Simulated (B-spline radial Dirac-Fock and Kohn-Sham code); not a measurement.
## Scattering functions of Fm²⁹⁺

System: Fm²⁹⁺, configuration [Xe] 4f14 5d3.

The computed values come from a radial finite-basis atomic code: Dirac-Fock densities. f₀ is the Fourier transform of the spherical electron density, S the Waller-Hartree incoherent function, and s = sin θ/λ.

```tsv
s (Å⁻¹)	f₀	S
0	71.000	0.000
0.08	70.618	0.319
0.09	70.517	0.402
0.11	70.281	0.597
0.14	69.843	0.955
0.16	69.496	1.236
0.2	68.677	1.889
0.24	67.702	2.648
0.29	66.287	3.720
0.35	64.339	5.137
0.42	61.798	6.902
0.51	58.250	9.241
0.61	54.149	11.828
0.74	48.903	15.088
0.89	43.340	18.660
1.07	37.616	22.596
1.29	31.961	26.759
1.56	26.542	30.998
1.88	21.672	35.299
2.27	17.560	39.960
2.74	14.586	44.904
3.3	12.426	49.709
3.98	10.284	53.933
```

f₀ starts at the number of electrons, 71, and has fallen to half at s ≈ 1.15 Å⁻¹. The sum of ⟨r²⟩ over the electrons is 8.143 bohr².
